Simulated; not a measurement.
The numbers below are computed, except where a source is named.
Species: the thorium ion Th4+. Configuration: [Rn]. Code: a radial shooting solver on a logarithmic mesh with Libxc functionals. Model: scalar-relativistic Kohn-Sham, r2SCAN, spin-polarised, spherical densities, finite nucleus; meta-GGA in the generalised Kohn-Sham scheme; Fermi nuclear charge, rms radius 5.7848 fm.

Radial electron density D(r) = 4 pi r^2 rho(r):

r (bohr)  D(r) (e/bohr)
0.001163          23.99
0.001343          28.86
0.001551          34.55
0.001792          41.09
0.002086          48.99
0.002409          57.38
0.002782          66.60
0.003239          77.04
0.00374           87.34
0.004319          97.64
0.005029          107.9
0.005807          116.5
0.006707          123.3
0.007746          127.7
0.009017          129.2
0.01041           127.7
0.01203           123.8
0.014             118.7
0.01617           114.7
0.01867           113.9
0.02174           118.6
0.02511           129.0
0.029             144.0
0.03349           160.1
0.03898           172.6
0.04502           175.6
0.05199           168.3
0.06053           153.7
0.0699            141.5
0.08073           139.1
0.09398           149.4
0.1085            163.4
0.1254            168.0
0.1448            155.0
0.1685            127.6
0.1946            105.7
0.2248            101.3
0.2617            112.2
0.3022            119.9
0.349             110.7
0.4063            84.95
0.4692            59.52
0.5419            44.01
0.6259            38.20
0.7286            34.87
0.8415            29.18
0.9718            21.66
1.131             14.97
1.307             11.21
1.509             9.046
1.757             6.973
2.029             4.750
2.343             2.670
2.706             1.195
3.15             0.3859
3.638           0.09810
4.201           0.01805
4.891          0.002036
5.648         0.0001683

D(r) has 4 maxima, at r = 0.00895, 0.0436, 0.121, 0.302 bohr, and minima at 0.0179, 0.0769, 0.216 bohr, inside which lie 1.85, 10.84, 30.07 electrons.

Timing: the run behind this took 0.28 s on one thread (processor not recorded).
